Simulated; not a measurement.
All-electron atom: the rhenium ion Re6+ in [Xe] 4f14 6p1 (not the ground configuration). Calculated with a radial shooting solver on a logarithmic mesh with Libxc functionals: scalar-relativistic Kohn-Sham, r2SCAN, spin-polarised, spherical densities, finite nucleus; open shells are filled with parallel spins first (spin-orbit coupling, left out, can overturn this in heavy ions); meta-GGA in the generalised Kohn-Sham scheme; Fermi nuclear charge, rms radius 5.3698 fm.

Radial electron density D(r) = 4 pi r^2 rho(r):

```
   r/bohr * D(r) (the largest magnitude, 139, reaches the edge; | marks zero)
0.0008982 |  *
 0.001046 |  *
 0.001208 |   *
 0.001406 |    *
 0.001624 |      *
  0.00189 |       *
 0.002183 |         *
 0.002541 |           *
 0.002935 |              *
 0.003417 |                 *
 0.003946 |                    *
 0.004593 |                       *
 0.005348 |                           *
 0.006176 |                              *
  0.00719 |                                  *
 0.008303 |                                    *
 0.009666 |                                       *
  0.01116 |                                        *
    0.013 |                                        *
  0.01501 |                                       *
  0.01747 |                                     *
  0.02018 |                                    *
  0.02349 |                                   *
  0.02713 |                                    *
  0.03158 |                                       *
  0.03677 |                                            *
  0.04246 |                                                 *
  0.04943 |                                                     *
  0.05709 |                                                      *
  0.06646 |                                                   *
  0.07676 |                                               *
  0.08936 |                                          *
   0.1032 |                                         *
   0.1201 |                                            *
   0.1387 |                                                *
   0.1615 |                                                 *
    0.188 |                                            *
   0.2172 |                                    *
   0.2528 |                            *
    0.292 |                         *
   0.3399 |                           *
   0.3925 |                              *
    0.457 |                             *
   0.5278 |                        *
   0.6144 |                 *
   0.7096 |            *
    0.826 |        *
    0.954 |      *
    1.111 |    *
    1.293 |  *
    1.493 | *
    1.738 |*
    2.007 *
    2.337 *
    2.699 *
    3.142 *
    3.629 *
    4.224 *
    4.879 *
     5.68 *
```

D(r) has 4 maxima, at r = 0.0122, 0.0557, 0.155, 0.409 bohr, and minima at 0.0235, 0.0999, 0.290 bohr, inside which lie 1.91, 11.03, 29.93 electrons.

Run time: the run behind this took 0.21 s of wall time on one thread (processor not recorded).
